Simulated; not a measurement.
All-electron atom: Ra73+ in [Ne] 3s2 3p3. Method: Dirac Kohn-Sham, BLYP, spin-unpolarised, spherical densities, finite nucleus; open shells fill j = l - 1/2 first; Fermi nuclear charge, rms radius 5.7211 fm; computed with a radial shooting solver on a logarithmic mesh with Libxc functionals.

Radial electron density D(r) = 4 pi r^2 rho(r):

```
   r/bohr * D(r) (the largest magnitude, 147, reaches the edge; | marks zero)
 0.000784 |    *
0.0008769 |     *
 0.000973 |      *
 0.001088 |       *
 0.001208 |        *
  0.00134 |         *
 0.001499 |           *
 0.001663 |            *
  0.00186 |              *
 0.002064 |                *
 0.002309 |                  *
 0.002562 |                     *
 0.002842 |                       *
 0.003179 |                          *
 0.003528 |                             *
 0.003946 |                                *
 0.004378 |                                   *
 0.004897 |                                      *
 0.005434 |                                         *
 0.006029 |                                           *
 0.006744 |                                             *
 0.007483 |                                               *
  0.00837 |                                                *
 0.009287 |                                                 *
  0.01039 |                                                *
  0.01153 |                                               *
  0.01279 |                                              *
  0.01431 |                                            *
  0.01587 |                                           *
  0.01775 |                                         *
   0.0197 |                                         *
  0.02204 |                                         *
  0.02445 |                                          *
  0.02713 |                                            *
  0.03035 |                                               *
  0.03367 |                                                  *
  0.03766 |                                                     *
  0.04179 |                                                      *
  0.04674 |                                                     *
  0.05186 |                                                  *
  0.05755 |                                             *
  0.06437 |                                      *
  0.07142 |                               *
  0.07989 |                         *
  0.08864 |                     *
  0.09915 |                  *
     0.11 |                 *
   0.1221 |                 *
   0.1365 |                 *
   0.1515 |               *
   0.1695 |            *
    0.188 |        *
   0.2103 |     *
   0.2334 |  *
    0.259 | *
   0.2896 |*
   0.3214 *
   0.3595 *
   0.3989 *
   0.4461 *
    0.495 *
```

D(r) has 2 maxima, at r = 0.00944, 0.0425 bohr, and minima at 0.0203 bohr, inside which lie 2.14 electrons.

Timing: the run behind this took 0.04 s of wall time on one thread (processor not recorded).
